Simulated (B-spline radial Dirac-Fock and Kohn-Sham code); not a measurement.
## Ionisation of each subshell: Tl²¹⁺

System: thallium as Tl²¹⁺, configuration 1s2 2s2 2p6 3s2 3p6 3d10 4s2 4p6 4d10 4f13 5s1 (tabulated as the ground configuration, which this calculation does not bear out); nuclear rms radius 5.4759 fm (A = 205).

Model: Dirac-Fock energy differences between relaxed states, corrected for Breit and QED terms. Program: a radial B-spline solver. Electron correlation is not included. Energies are counted from the vacuum level. Subshells whose hole state is unreliable or did not converge are left out.

All terms are in eV, carry their sign (relaxation lowers the binding energy) and add up to the binding energy; ⟨r⟩ is the mean radius of the orbital in the initial state.

```csv
subshell,−ε (Koopmans),relaxation,Gaunt,retardation,QED,binding energy,⟨r⟩ (bohr)
K (1s),86642.0,-81.98,-341.80,31.96,-163.84,?,0.016
L1 (2s),16011.5,-44.86,-39.08,2.88,-25.12,15905.3,0.068
L2 (2p1/2),15362.7,-49.51,-66.75,6.93,-0.68,15252.7,0.056
L3 (2p3/2),13292.7,-45.55,-44.73,9.91,-2.81,13209.5,0.065
M1 (3s),4286.7,-21.25,-7.49,0.53,-5.89,4252.6,0.177
M2 (3p1/2),3995.9,-22.13,-12.92,1.17,-0.33,3961.6,0.167
M3 (3p3/2),3528.8,-20.07,-8.36,1.95,-0.74,3501.6,0.183
M4 (3d3/2),3056.3,-23.01,-5.85,0.57,0.42,3028.4,0.159
M5 (3d5/2),2957.4,-22.28,-4.10,0.62,0.16,2931.8,0.164
N2 (4p1/2),1256.6,-5.13,-3.06,0.29,-0.07,1248.6,0.390
N3 (4p3/2),1139.4,-4.22,-1.89,0.48,-0.17,1133.6,0.421
N4 (4d3/2),932.6,-4.30,-1.09,0.12,0.10,927.4,0.423
N5 (4d5/2),910.2,-4.01,-0.70,0.13,0.04,905.6,0.433
"N6,7 (4f)",640.1,-4.20,-0.01,-0.01,0.06,635.9,0.438
O1 (5s),588.7,-0.41,-0.54,0.05,-0.42,587.4,0.785
```

Question: Which binding energy belongs in the row of K (1s)?

Answer: 86086.3 eV, the sum of the terms in that row (to rounding).

For the deepest level, K (1s), the Breit terms make up -0.360 % of the binding energy, QED -0.190 % and orbital relaxation -0.095 %.

Going to the tabulated ground configuration of the next ion removes an electron from O1 (5s), computed at 587.4 eV. NIST lists 600 ± 30 eV as the ionisation energy of this species (theoretical), +12.60 eV from the computed value, within the stated uncertainty.
